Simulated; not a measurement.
Reaction (ligand exchange at the Al–O bond): `[CH3][Al]([CH3])[O]BCl` + H–F → `[CH3][Al]([CH3])[F]` + `OBCl`

Isolated molecules relaxed with PBE0-D4/def2-TZVP; ΔE leaves out vibrations. CCSD(T)/CBS is the MP2 limit (def2-TZVPP, def2-QZVPP) plus CCSD(T) − MP2 in def2-TZVPP, frozen cores. This one scheme is used for every species. DFT in def2-TZVPP. One conformer a species, not always the lowest. Close contacts that the SMILES don't draw, and that count in the energies: Cl···Al 2.55 Å in `[CH3][Al]([CH3])[O]BCl`.

Problem. Is it downhill or uphill in electronic energy at CCSD(T)/CBS, and by how much? (Best estimate.)

Solution. The program gave: Downhill: ΔE = -29.7 kJ/mol.

Problem. What do these levels give: PBE-D4, PBE0-D4, ωB97X-V, PBE, HF/def2-TZVPP, HF/CBS(def2)? (Estimate.)

Solution. The program gave: PBE-D4 -33.0, PBE0-D4 -31.2, ωB97X-V -37.1, PBE -41.9, HF/def2-TZVPP -57.3, HF/CBS(def2) -57.5 kJ/mol.

Largest T1 diagnostic among the species: 0.012.

The D4 term adds +14.1 kJ/mol with B3LYP and +8.1 kJ/mol with PBE0; it sums over pairs of atoms, weighted by their polarisabilities, and B3LYP, whose exchange is more repulsive, gets the larger term. In def2-TZVPP, CCSD(T) changes the Hartree–Fock value by +26.0 kJ/mol (the triples alone add +5.0 kJ/mol) and MP2 changes it by +28.8 kJ/mol.

B3LYP here is the variant with VWN-RPA as its local correlation; programs differ in this.

Wall times of runs on species here (2 to 13 atoms): PBE0-D4/def2-TZVPP single point (4 runs), 0.15 to 3.5 s each on 2 threads, plus one NVIDIA H100 GPU for one of the runs; CCSD(T)/def2-QZVPP single point (2 runs), 0.75 s to 4.8 min each on 2 threads. The processor was AMD EPYC 7R13 (where recorded). Some hosts and some GPUs were shared with other jobs. The program was a development build.
